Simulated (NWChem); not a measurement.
Molecule: AlH2SF3; SMILES of its parts S.[F][Al]([F])[F]

```xyz
7

Al    -0.0983    -0.6329    -0.0441
F      1.4921    -0.7345     0.4346
F     -1.2694    -1.1208     1.0228
F     -0.4069    -0.7839    -1.6723
S     -0.2237     1.8519     0.0106
H      1.1219     1.9453     0.1231
H     -0.1984     1.9109    -1.3414
```
Atoms are numbered in this order, from 1.

Level: PBE0/def2-SVP (NWChem), optimised geometry, unscaled harmonic frequencies. 

```
frequency (cm⁻¹)  IR intensity (km/mol)
----------------  ---------------------
78                                 16.6
110                                 2.4
113                                 3.5
214                                16.5
237                                25.6
238                                33.9
340                               215.0
455                                51.6
496                                 0.2
686                                40.1
936                               137.3
950                               139.0
1178                                0.1
2701                               19.6
2723                               21.6
```

| Quantity | Result |
|---|---|
| zero-point energy | 16.4 kcal/mol |
| thermal correction to the enthalpy at 298.15 K (with zero-point energy) | 21.8 kcal/mol |
| heat capacity Cv | 23.4 cal/(mol K) |
| entropy at 298.15 K and 1 atm (symmetry number 1) | 87.1 cal/(mol K) |
| dipole moment | 4.78 D |

Rigid rotor and harmonic oscillator; modes under 100 cm⁻¹ make the entropy uncertain.
